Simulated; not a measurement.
The numbers below are computed, except where a source is named.
All-electron atom: Be3+ in 1s1. Code: a radial shooting solver on a logarithmic mesh with Libxc functionals. Model: scalar-relativistic Kohn-Sham, PW91, spin-polarised, spherical densities, finite nucleus; open shells are filled with parallel spins first; Fermi nuclear charge, rms radius 2.519 fm.

Radial electron density D(r) = 4 pi r^2 rho(r):

| r (bohr) | D(r) (e/bohr) |
|---|---|
| 0.02312 | 0.1150 |
| 0.02484 | 0.1310 |
| 0.02691 | 0.1512 |
| 0.02892 | 0.1717 |
| 0.03133 | 0.1976 |
| 0.03367 | 0.2240 |
| 0.03618 | 0.2534 |
| 0.0392 | 0.2902 |
| 0.04212 | 0.3273 |
| 0.04563 | 0.3733 |
| 0.04904 | 0.4194 |
| 0.05312 | 0.4762 |
| 0.05709 | 0.5325 |
| 0.06185 | 0.6013 |
| 0.06646 | 0.6689 |
| 0.072 | 0.7506 |
| 0.07737 | 0.8299 |
| 0.08382 | 0.9243 |
| 0.09007 | 1.015 |
| 0.0968 | 1.110 |
| 0.1049 | 1.220 |
| 0.1127 | 1.323 |
| 0.1221 | 1.439 |
| 0.1312 | 1.543 |
| 0.1421 | 1.658 |
| 0.1527 | 1.758 |
| 0.1654 | 1.861 |
| 0.1778 | 1.946 |
| 0.1926 | 2.026 |
| 0.207 | 2.084 |
| 0.2224 | 2.125 |
| 0.241 | 2.149 |
| 0.259 | 2.147 |
| 0.2805 | 2.119 |
| 0.3015 | 2.069 |
| 0.3266 | 1.986 |
| 0.3509 | 1.887 |
| 0.3802 | 1.753 |
| 0.4086 | 1.614 |
| 0.4426 | 1.444 |
| 0.4756 | 1.281 |
| 0.5152 | 1.097 |
| 0.5537 | 0.9339 |
| 0.595 | 0.7773 |
| 0.6446 | 0.6164 |
| 0.6927 | 0.4870 |
| 0.7504 | 0.3629 |
| 0.8064 | 0.2701 |
| 0.8736 | 0.1876 |
| 0.9388 | 0.1304 |
| 1.017 | 0.08349 |
| 1.093 | 0.05358 |
| 1.184 | 0.03106 |
| 1.272 | 0.01805 |
| 1.378 | 0.009276 |
| 1.481 | 0.004800 |

D(r) has 1 maximum, at r = 0.249 bohr.

The run behind this took 0.04 s of wall time on one thread of Arm Neoverse V2. The host was shared, so the time is rough.
